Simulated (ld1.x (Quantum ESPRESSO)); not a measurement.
gold: PAW pseudisation with PBE, scalar-relativistic reference atom.

gold (Au), PAW, made with ld1.x (Quantum ESPRESSO) 7.5 (PBE, scalar-relativistic). Core [Kr] 4d10, reference 4f14 5s2 5p6 5d10 6s1 6p0. Waves: 5s (bound): rcut 1.20, rcutus 1.40 bohr; 6s (bound): rcut 1.20, rcutus 1.40 bohr; 5p (bound): rcut 1.40, rcutus 1.75 bohr; 6p (bound, empty): rcut 1.40, rcutus 1.75 bohr; 5d (bound): rcut 1.55, rcutus 1.90 bohr; 5d channel at -0.1 Ry: rcut 1.55, rcutus 1.90 bohr; 4f (bound): rcut 0.85, rcutus 1.10 bohr; 4f channel at -4.6 Ry: rcut 0.85, rcutus 1.10 bohr. Local part: all-electron potential smoothed inside 1.40 bohr (lloc = -1). Core correction: a·sin(br)/r model core, default radius (ld1.x builds one for every PAW set, though the input has nlcc=.false.). Augmentation charge: PSQ, inside the norm-conserving radii.

Problem. Does this generation succeed?

Solution. No. ld1.x (Quantum ESPRESSO) 7.5 stopped with "compute_chi: chi too large beyond r_c": the function χ = (ε − T − V_loc)φ does not vanish beyond the cutoff radius.

The run behind this lasted 0.17 s of wall time on one thread (processor not recorded).
